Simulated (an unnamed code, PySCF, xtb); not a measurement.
Dimer: GeH3I (SMILES [GeH3][I]) (first 5 atoms) with CH4 (SMILES C); geometry from B3LYP-D3(BJ)/def2-TZVP.
(charge 0, multiplicity 1):
```xyz
10

Ge    -0.9660     1.1365     0.7584
I      0.2171    -0.9970     0.0510
H      0.0675     2.0284     1.4540
H     -1.5092     1.7979    -0.5139
H     -2.0998     0.7416     1.7102
C      0.0923    -0.0298     4.2817
H      0.4723    -0.6188     3.4484
H      0.4713    -0.4379     5.2176
H      0.4216     1.0035     4.1788
H     -0.9964    -0.0664     4.2858
```

Monomers are frozen at their geometry in the pair; levels with a basis set take the counterpoise correction.

Cores are frozen in the correlated methods. Filled d and f shells under p-block atoms count as core. CBS: X⁻³ extrapolation of the correlation energy, Hartree–Fock from the larger set.

The values were computed with the unnamed code with Gaussian orbitals; PySCF for the dispersion terms; xtb for the GFN methods.  In def2 rows elements past Kr take small-core potentials, without spin–orbit coupling.

```tsv
level	interaction energy (kcal/mol)
GFN2-xTB	-1.88
PBE-D4/def2-TZVPPD	-1.40
revPBE/def2-TZVPPD	1.03
revPBE-D3(BJ)/def2-TZVPPD	-1.48
r2SCAN-D3(BJ)/def2-TZVPPD	-1.07
B3LYP-D3(BJ)/def2-TZVPPD	-1.42
PBE0/def2-TZVPPD	-0.15
CCSD/def2-SVPD	…
MP2/CBS(def2-TZVPPD, def2-QZVPPD) + ΔCCSD(T)/def2-SVPD	…
```

Complete the blanks.


- CCSD/def2-SVPD, interaction energy (kcal/mol): -0.48
- MP2/CBS(def2-TZVPPD, def2-QZVPPD) + ΔCCSD(T)/def2-SVPD, interaction energy (kcal/mol): -1.15
